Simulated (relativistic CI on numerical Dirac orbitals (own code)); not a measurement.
One change at a time: Cn¹⁰⁰⁺

Base calculation: Dirac-Coulomb-Breit CI, KLI orbitals optimised for each configuration, model QED (radiative potential, 1s self-energy scaled to tabulated hydrogen-like ionisation energies up to Z = 110 and extrapolated), unscaled Slater integrals.

Configurations in the expansion (outside the closed core [Ne]): 3s2, 3s.3p, 3p2, 3s.3d, 3d2, 3p.3d, 3p.4s, 3s.4s, 3d.4s, 3s.4p, 3s.4d, 3s.4f, 3s.5s, 3s.5p, 4s2, 3s.5d. Levels of other configurations are missing.

Variants: (1) P86 correlation estimate; (2) Breit term removed; (3) one mean potential for all configurations. Shifts of the energy above 3s2 1S_0, in eV, for the lowest level and the first level of each name with at least 55 % of one term (blank where a level changes its place among those of its configuration and J or its character, or is not in the variant):

```
      Level     Base   Δ(1)    Δ(2)   Δ(3)
   3s2 1S_0     0.00   0.00    0.00   0.00
3s.3p 3P°_0   269.00  +0.03  -21.73  +0.30
3s.3p 3P°_1   298.30  +0.03  -19.45  +0.30
   3p2 3P_0   639.49  +0.07  -44.35  +0.62
3s.3p 3P°_2  3325.73  +0.03   +9.50  +0.29
3s.3p 1P°_1  3388.54  +0.03   +8.15  +0.29
   3p2 3P_1  3666.22  +0.07  -13.20  +0.56
 3s.3d 3D_1  3685.71  +0.01  +11.99  -0.72
3p.3d 3F°_2  3969.86  +0.05   -7.72  -0.42
 3s.3d 3D_3  4238.41  +0.01  +23.90  -0.74
 3s.3d 1D_2  4267.76  +0.01  +21.98  -0.74
   3p2 3P_2  6734.16  +0.07  +16.89  +0.54
   3p2 1S_0  6768.84  +0.07  +14.27  +0.55
3p.3d 3P°_0  7074.10  +0.05  +17.46  -0.42
   3d2 3F_2  7397.14  +0.01  +24.62  -1.30
   3d2 3P_0  7445.65  +0.01  +19.69  -1.27
3p.3d 3F°_4  7590.70  +0.05  +32.21  -0.44
3p.3d 3D°_3  7638.37  +0.05  +31.40  -0.45
3p.3d 1P°_1  7660.95  +0.05  +28.04  -0.44
   3d2 3F_3  7944.00  +0.01  +34.95  -1.32
   3d2 1G_4  7967.13  +0.01  +38.51  -1.32
   3d2 3P_1  7975.28  +0.01  +30.27  -1.31
```

At this charge energies of transitions that change n are usually good to better than 1 %, and those within a shell (Δn = 0) to a few per cent.

Ionisation energy from the two ground configurations alone: base 20116.9 eV; Breit term removed 20149.9 eV.

LS names give the leading component of a level, which can be under half, so a name can repeat, a term be missing and a line seem to break the LS rules.

Timing: 4 timed runs behind this took 0.47 to 1.2 s of wall time each, on one thread (processor not recorded).
